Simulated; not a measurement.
Relaxations of different proposals for one formula. [AlH3]+. Multiplicity 2 throughout.

Calculation: B3LYP (VWN5)-D3(BJ)/def2-TZVP, unrestricted.

```tsv
	start	first stationary point	final structure	point group	ΔE (kcal/mol)
A	trigonal planar	first-order saddle (C2v; T-shaped; against the end: Al–H 1.56/2.02 against 1.54/1.67 Å; sorted bond angles differing by up to 50°, perhaps another electronic state)	same bonds, planar with angles of 66°, 147° and 147°	C2v	0.0
B	pyramidal, angles summing to 284°	first-order saddle (C2v; T-shaped; against the end: Al–H 1.56/2.02 against 1.54/1.67 Å; sorted bond angles differing by up to 50°, perhaps another electronic state)	same bonds, planar with angles of 66°, 147° and 147°	C2v	0.0
C	T-shaped	first-order saddle (C2v; T-shaped; against the end: Al–H 1.56/2.02 against 1.54/1.67 Å; sorted bond angles differing by up to 50°, perhaps another electronic state)	same bonds, planar with angles of 66°, 147° and 147°	C2v	0.0
```

A symmetric start tends to keep its symmetry and may stop on a saddle point; such points were followed down their imaginary modes. ΔE is the electronic energy of the final structure above the lowest one found. Bonds are judged by distance (1.2 times the sum of covalent radii, 1.32 for bridging hydrogen, 1.5 where pieces are held stiffly; atoms across a flat four-ring of two O, N, S or halogen bridges, and doubly bridged s-block atoms, are not joined). These are local relaxations, not a global search.
